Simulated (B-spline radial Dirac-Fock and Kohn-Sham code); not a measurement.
Dy²²⁺: L2-M23M23 lines in intermediate coupling

System: the Dy²²⁺ ion, [Kr] 4d8.

These are calculated numbers from an atomic code on a B-spline grid; the model is Dirac-Fock energy differences between relaxed states, corrected for Breit and QED terms. The two-hole levels come from diagonalising the Coulomb interaction among the jj configurations; intensities are independent-particle Coulomb rates. Kinetic energies are from the vacuum level. Correlation and solid-state effects are left out. Open outer shells are spectators and are not coupled to the holes.

| kinetic energy (eV) | J | leading jj holes (weight) | leading LS term (weight) |
| --- | --- | --- | --- |
| 4137.4 | 0 | M2M2 (1.00) | ³P0 (0.62) |
| 4310.6 | 2 | M2M3 (1.00) | ¹D2 (0.70) |
| 4319.2 | 1 | M2M3 (1.00) | ³P1 (1.00) |
| 4469.0 | 0 | M3M3 (1.00) | ¹S0 (0.62) |
| 4485.3 | 2 | M3M3 (1.00) | ³P2 (0.70) |

The intensity is shared as follows: 4310.6 eV 51.1 %, 4137.4 eV 24.6 %, 4319.2 eV 23.3 %, 4469.0 eV 0.6 %, 4485.3 eV 0.5 %.

The strongest line, by its leading LS label ¹D2, lies at 4310.6 eV. The mean weight of the leading component is 1.00 in jj and 0.73 in LS coupling, so jj labels describe these levels better.
